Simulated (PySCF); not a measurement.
Isomers of C10H16, mass 136.125 u with the commonest isotopes. Method used: PySCF, PBE0-D3(BJ)/def2-SVP geometry optimisation, gas phase. One conformer each, none proved a minimum here; rigid rotors.

Question: Order these by rotational constant C, largest first.
A. `[CH2:1]=[CH:2][C@:3]12[CH2:4][CH2:5][C@:6]([CH2:7][CH3:8])([CH2:9]1)[CH2:10]2` with C1–C2–C3–C4 -121°, C5–C6–C7–C8 63°
B. `[CH2:1]=[C:2]([CH3:3])[C@@H:4]1[CH2:5][CH:6]=[C:7]([CH3:8])[CH2:9][CH2:10]1` with C1–C2–C4–C5 -111°, C2–C4–C5–C6 -172°, C4–C5–C6–C7 15°, C6–C7–C9–C10 14°, C7–C9–C10–C4 -46°
C. `C1C2CC3CC1CC(C2)C3` (adamantane)
D. `[CH3:1][C:2]#[C:3][CH2:4][C:5]([CH3:6])([CH3:7])[CH:8]1[CH2:9][CH2:10]1` with C3–C4–C5–C6 -60°, C4–C5–C8–C9 -79°
E. `[CH2:1]=[CH:2][C@@H:3]1[CH2:4][C@@H:5]2[CH2:6][CH2:7][CH2:8][C@H:9]1[CH2:10]2` with C1–C2–C3–C4 -9°
F. `[CH3:1][CH2:2][C@@:3]12[CH:4]=[CH:5][C@@H:6]([CH2:7]1)[C@H:8]([CH3:9])[CH2:10]2` with C1–C2–C3–C4 65°

Answer: C (1696 MHz), E (1145 MHz), F (964.1 MHz), A (795.7 MHz), B (680.9 MHz), D (584.9 MHz).

Question: Order these by rotational constant A, largest first.
A. adamantane (`C1C2CC3CC1CC(C2)C3`)
B. `[CH3:1][C:2]#[C:3][CH2:4][C:5]([CH3:6])([CH3:7])[CH:8]1[CH2:9][CH2:10]1` with C3–C4–C5–C6 -60°, C4–C5–C8–C9 -79°
C. `[CH2:1]=[CH:2][C@:3]12[CH2:4][CH2:5][C@:6]([CH2:7][CH3:8])([CH2:9]1)[CH2:10]2` with C1–C2–C3–C4 -121°, C5–C6–C7–C8 63°
D. `[CH2:1]=[C:2]([CH3:3])[C@@H:4]1[CH2:5][CH:6]=[C:7]([CH3:8])[CH2:9][CH2:10]1` with C1–C2–C4–C5 -111°, C2–C4–C5–C6 -172°, C4–C5–C6–C7 15°, C6–C7–C9–C10 14°, C7–C9–C10–C4 -46° (limonene)
E. `[CH3:1][CH2:2][C@@:3]12[CH:4]=[CH:5][C@@H:6]([CH2:7]1)[C@H:8]([CH3:9])[CH2:10]2` with C1–C2–C3–C4 65°
F. `[CH2:1]=[CH:2][C@@H:3]1[CH2:4][C@@H:5]2[CH2:6][CH2:7][CH2:8][C@H:9]1[CH2:10]2` with C1–C2–C3–C4 -9°

Answer: B (3207 MHz), D (3073 MHz), C (2767 MHz), E (2365 MHz), F (2030 MHz), A (1697 MHz).

Question: Order these by dipole moment, smallest first.
A. `[CH2:1]=[C:2]([CH3:3])[C@@H:4]1[CH2:5][CH:6]=[C:7]([CH3:8])[CH2:9][CH2:10]1` with C1–C2–C4–C5 -111°, C2–C4–C5–C6 -172°, C4–C5–C6–C7 15°, C6–C7–C9–C10 14°, C7–C9–C10–C4 -46°
B. `[CH2:1]=[CH:2][C@@H:3]1[CH2:4][C@@H:5]2[CH2:6][CH2:7][CH2:8][C@H:9]1[CH2:10]2` with C1–C2–C3–C4 -9°
C. adamantane (`C1C2CC3CC1CC(C2)C3`)

Answer: C (0.00 D), B (0.36 D), A (0.62 D).

```
                          SMILES  point group  Ia (u·Å²)  Ib (u·Å²)  Ic (u·Å²)      κ  μa (D)  μb (D)  μc (D)
   C=C[C@@H]1C[C@@H]2CCC[C@H]1C2           C1     248.98     423.14     441.31  -0.89    0.23    0.18    0.22
CC[C@@]12C=C[C@@H](C1)[C@H](C)C2           C1     213.68     477.75     524.20  -0.87    0.03    0.28    0.16
              C1C2CC3CC1CC(C2)C3           Td     297.88     297.94     297.96      –    0.00    0.00    0.00
         C=C(C)[C@@H]1CC=C(C)CC1           C1     164.45     703.56     742.27  -0.97    0.40    0.29    0.37
               CC#CCC(C)(C)C1CC1           C1     157.59     836.80     864.02  -0.99    0.21    0.12    0.06
       C=C[C@]12CC[C@](CC)(C1)C2           C1     182.64     582.63     635.17  -0.93    0.44    0.12    0.11
```

Timing: 6 timed runs behind this (PBE0-D3(BJ)/def2-SVP geometry optimisation; inputs of 26 atoms) needed 1.7 to 6.4 min of wall time each (median 3 min), on one thread of Arm Neoverse N1 or Arm Neoverse V1 (where recorded). Some hosts were shared, so the times are rough.
